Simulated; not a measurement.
Problem. These are the eigenvalues of the occupied orbitals of an atom or ion with whole-number occupations (hartree). All-electron calculation, scalar-relativistic Kohn-Sham, BLYP, spin-polarised, spherical densities, finite nucleus; Fermi nuclear charge, rms radius of each element as measured or else 0.836 A^(1/3) + 0.57 fm. Program: a radial shooting solver on a logarithmic mesh with Libxc functionals.

orbital  eigenvalue
1s up     -5432.879
1s down   -5430.918
2s up     -1358.905
2s down   -1355.144
2p up     -1182.317

Which element is it, and in what charge state? The configuration may be excited. Open shells, if any, are filled with parallel spins first.

Solution. Z = 98, californium, charge +92: Cf92+ in [He] 2s2 2p2. The list shows which subshells hold electrons but not how many an open one holds; the 1s level, -5432.9 hartree, gives Z - s = 104.2 by -(Z - s)^2/2, which with screening and relativity narrows Z to a few neighbours, and the depths of the outer levels then fix element, charge and occupations together.

The run behind this took 0.1 s (wall time) on one thread (processor not recorded).
